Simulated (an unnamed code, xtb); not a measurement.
One start relaxed at several levels (xtb for GFN2-xTB, else the unnamed code in def2-TZVP; the unnamed code runs unrestricted): Al(Me)2 (intended: SMILES [CH3][Al][CH3]), flat 2D drawing taken as the geometry.

```xyz
9

Al     0.9687    -0.1757    -0.2672
C     -0.0831     1.2858    -1.1844
H     -0.6531     2.0778    -1.6813
H      0.7896     1.5255    -1.8032
H     -0.9561     1.0460    -0.5653
C      0.1017    -1.2891     1.1791
H     -0.3691    -1.8934     1.9643
H      1.0326    -1.8562     1.3007
H     -0.8314    -0.7207     1.0573
```
Charge 0, spin multiplicity 2.

The start has about C2v symmetry, which a relaxation tends to keep; saddle points are then followed down their imaginary modes, and whether a run stops on one can hang on numerical noise. Bonds are judged by distance (1.2 times the sum of covalent radii, 1.32 for bridging hydrogen, 1.5 where pieces are held stiffly; atoms across a flat four-ring of two O, N, S or halogen bridges, and doubly bridged s-block atoms, are not joined).

The multiplicity alone is fixed; the levels may sit in different spatial states.

| level | first stationary point | lowering from it (kcal/mol) | final structure | point group | Al–C bonds (Å) | C–H bonds (Å) | lowest mode (cm⁻¹) | rough cost (core-s, shared machine) |
|---|---|---|---|---|---|---|---|---|
| GFN2-xTB | minimum | 0.0 | same bonds | C2v | 2.018 | 1.097 | 37 | - |
| PBE | saddle of order 5, 1599i, 1318i, 519i, 367i cm⁻¹ | 112.2 | same bonds | C2v | 1.985 | 1.098 to 1.104 | 40 | 400 |
| PBE0 | saddle of order 5, 1477i, 1330i, 402i, 308i cm⁻¹ | 116.5 | same bonds | C2v | 1.971 | 1.091 to 1.097 | 44 | 400 |

GFN2-xTB: The run left the plane of its flat start without a push: numerical noise or an electronic solution of lower symmetry broke it.
GFN2-xTB: This xTB method has no spin polarisation; the multiplicity only sets the occupations.
PBE, PBE0: At the end point <S²> = 0.75.  The drop is so large because the saddle is still flat: both methyl carbons go from planar to tetrahedral on the way down.
